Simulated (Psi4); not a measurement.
MP2, SCS-MP2 and SOS-MP2 from spin components

System: HF2O (SMILES F[OH+]F), charge +1, singlet, at a GFN2-xTB geometry. Level: MP2/aug-cc-pVDZ in Psi4 1.11. Sums are taken with unrounded values, so a last digit can differ.

Psi4 was given this input:
```
memory 2 GB

molecule mol {
1 1
  F    -0.021022    1.090998   -0.294972
  O     0.159189    0.002840    0.494662
  F    -0.050006   -1.095741   -0.273088
  H    -0.634258    0.019968    1.155242
}

set basis aug-cc-pvdz
set reference rhf
set freeze_core true

energy('mp2')
print_variables()
```

It gave an SCF energy of -273.669938 Eh, a same-spin correlation energy of -0.162419 Eh and an opposite-spin one of -0.454236 Eh.

Q: Work out the MP2, SCS-MP2 (6/5 and 1/3) and SOS-MP2 (1.3 and 0) correlation and total energies.

A: MP2: -0.454236 + (-0.162419) = -0.616656 Eh, total -274.286594 Eh, as the program printed. SCS-MP2: 1.2 × (-0.454236) + (-0.162419)/3 = -0.599223 Eh, total -274.269161 Eh. SOS-MP2: 1.3 × (-0.454236) = -0.590507 Eh, total -274.260445 Eh. Opposite spins carry 74 % of the MP2 correlation; same-spin pairs are already kept apart by exchange.
